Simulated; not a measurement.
Gas-phase electronic energies from the program, PBE0-D4/def2-TZVP geometries. CCSD(T)/CBS adds triple-zeta CCSD(T) − MP2 to the extrapolated MP2 energy (def2 sets, frozen cores). This one scheme is used for every species. Functionals use def2-TZVPP. For Ge outer-core shells are correlated without core-valence functions, which leaves a few kJ/mol of doubt a bond. Scalar relativity is left out up to krypton. Each species was taken in one conformer, which may not be the lowest.

`C#C[O][GeH2][CH3]` + HCl → `[CH3][GeH2][Cl]` + `C#CO`  (ligand exchange at a Ge–O bond)

`C#C[O][GeH2][CH3]`:

Cartesian coordinates in Å:
```
C -2.543 0.724 0.452
C -1.818 -0.191 0.162
O -1.047 -1.173 -0.142
Ge 0.612 -0.763 -0.808
C 1.482 0.363 0.501
H -3.207 1.511 0.710
H 1.227 -2.156 -0.978
H 0.357 -0.061 -2.150
H 0.850 1.228 0.704
H 1.641 -0.190 1.427
H 2.446 0.707 0.121
```

HCl:

Cartesian coordinates in Å:
```
Cl -0.089 0.173 -0.609
H 0.089 -0.173 0.609
```

`[CH3][GeH2][Cl]`:

Cartesian coordinates in Å:
```
C -0.123 -1.042 0.185
Ge 0.264 0.816 -0.217
Cl -1.459 1.983 0.378
H -1.006 -1.364 -0.368
H -0.309 -1.159 1.252
H 0.724 -1.669 -0.100
H 0.457 1.072 -1.719
H 1.451 1.364 0.590
```

`C#CO`:

Cartesian coordinates in Å:
```
C 0.221 -1.004 0.426
C -0.156 0.016 -0.077
O -0.632 1.087 -0.642
H 0.561 -1.906 0.873
H 0.007 1.807 -0.580
```

Task: Is it downhill or uphill in electronic energy at CCSD(T)/CBS, and by how much? (An estimate is asked.)

Result: Computed: Downhill: ΔE = -26.5 kJ/mol.

Task: What do these levels give: ωB97X-V, PBE, PBE0, MP2/def2-QZVPP, SCS-MP2/def2-QZVPP, MP2/CBS(def2)? (Estimate.)

Result: the program gave: ωB97X-V -28.6, PBE -33.1, PBE0 -35.8, MP2/def2-QZVPP -24.5, SCS-MP2/def2-QZVPP -24.5, MP2/CBS(def2) -26.1 kJ/mol.

Largest T1 diagnostic among the species: 0.013.

The D4 term adds +4.3 kJ/mol with B3LYP and +2.6 kJ/mol with PBE0; it sums over pairs of atoms, weighted by their polarisabilities, and B3LYP, whose exchange is more repulsive, gets the larger term. In def2-TZVPP, CCSD(T) changes the Hartree–Fock value by +11.8 kJ/mol (the triples alone add +2.0 kJ/mol) and MP2 changes it by +12.2 kJ/mol.

B3LYP here is the variant with VWN-RPA as its local correlation; programs differ in this.

Wall-clock times of runs on species here (2 to 11 atoms): PBE0-D4/def2-TZVPP single point (4 runs), 0.2 to 3.5 s each; wB97X-V/def2-TZVPP single point (4 runs), 0.6 to 9 s each; PBE0-D4/def2-TZVP relaxation (4 runs), 0.65 to 26 s each; CCSD(T)/def2-QZVPP single point (2 runs), 0.95 to 33 s each; MP2/def2-QZVPP single point (2 runs), 21 to 25 s each; CCSD(T)/def2-TZVPP single point (4 runs), 0.25 s to 4 min each. They ran on 2 to 4 threads of Arm Neoverse V2 (where recorded). Some hosts were shared, so the times are rough. The program was a development build.
